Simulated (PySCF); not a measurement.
FH3OSe2Si. Atoms are numbered in the order given.

```xyz
8

O     -0.6554    -0.7430     1.9152
Si    -0.5447    -0.2968     0.3322
F     -1.9548    -0.6371    -0.3983
Se     1.1884    -1.4126    -0.5349
Se    -0.3087     1.9069    -0.0491
H     -1.3874    -0.3702     2.4210
H      0.9780    -2.5510     0.3667
H      0.9614     1.9453     0.6834
```
Charge 0, spin multiplicity 1.

Geometry: ωB97X-D3(BJ)/def2-SVP. One conformer was computed; it need not be the lowest.

These are PBE/def2-TZVP run with PySCF values and carry that method's errors.

Atomic charges (e):

```csv
atom,meta-Löwdin,Löwdin,IAO,Mulliken
O1,-0.72,-0.08,-0.77,-0.45
Si2,1.09,-0.55,1.19,0.55
F3,-0.48,0.02,-0.52,-0.26
Se4,-0.20,0.16,-0.21,-0.21
Se5,-0.22,0.14,-0.23,-0.22
H6,0.36,0.18,0.38,0.32
H7,0.09,0.06,0.08,0.14
H8,0.09,0.06,0.08,0.14
```

Computed Mayer and Wiberg (Löwdin basis) orders of the bonds:
```json
[
 {"bond": "O1–Si2", "Mayer": "1.27", "Wiberg": "1.71"},
 {"bond": "Si2–F3", "Mayer": "1.14", "Wiberg": "1.70"},
 {"bond": "Si2–Se4", "Mayer": "1.19", "Wiberg": "1.63"},
 {"bond": "Si2–Se5", "Mayer": "1.15", "Wiberg": "1.61"},
 {"bond": "O1–H6", "Mayer": "0.87", "Wiberg": "1.01"},
 {"bond": "Se4–H7", "Mayer": "0.94", "Wiberg": "0.99"},
 {"bond": "Se5–H8", "Mayer": "0.94", "Wiberg": "1.00"}
]
```
